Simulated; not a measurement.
`[SiH3]CC[SiH3]` + H₂ → SiH₄ + `CC[SiH3]`  (hydrogenolysis of the Si–C bond)

Computed with an electronic-structure code on PBE0-D4/def2-TZVP structures; ΔE is electronic, products minus reactants. CBS: MP2 limit from def2 TZ/QZ plus the TZ coupled-cluster correction, frozen cores. This one scheme is used for every species. DFT in def2-TZVPP. B3LYP here is the variant with VWN-RPA as its local correlation; programs differ in this. One conformer a species, not always the lowest.

| level | ΔE (kJ/mol) | difference from CCSD(T)/CBS |
| --- | --- | --- |
| PBE-D4 | -26.4 | 2.0 |
| r2SCAN-D4 | -28.4 | 0.0 |
| B3LYP-D4 | -31.9 | -3.5 |
| ωB97X-V | -32.7 | -4.3 |
| ωB97M-V | -30.0 | -1.6 |
| r2SCAN | -30.4 | -2.0 |
| PBE0 | -36.1 | -7.7 |
| B3LYP | -43.3 | -14.9 |
| MP2/def2-TZVPP | -25.6 | 2.8 |
| HF/CBS(def2) | -56.4 | -28.0 |
| CCSD(T)/CBS | -28.4 | 0 |

Largest T1 diagnostic among the species: 0.011.

In def2-TZVPP, CCSD(T) changes the Hartree–Fock value by +24.9 kJ/mol (the triples alone add +4.8 kJ/mol) and MP2 changes it by +31.2 kJ/mol. The D4 term adds +11.4 kJ/mol with B3LYP and +6.4 kJ/mol with PBE0; it sums over pairs of atoms, weighted by their polarisabilities, and B3LYP, whose exchange is more repulsive, gets the larger term.

CCSD(T)/CBS has its own doubt, a few kJ/mol and more with outer-core shells, so smaller differences from it don't rank the levels.

Wall times of runs on species here (2 to 14 atoms): PBE0-D4/def2-TZVPP single point (4 runs), 0.05 to 2.9 s each; B3LYP-D4/def2-TZVPP single point (4 runs), 0.1 to 4.9 s each; wB97M-V/def2-TZVPP single point (4 runs), 0.15 to 11 s each; CCSD(T)/def2-TZVPP single point (4 runs), 0.1 s to 2 min each. They ran on 2 to 4 threads of AMD EPYC 7B13 (where recorded). Some hosts were shared, so the times are rough. The program was a development build.
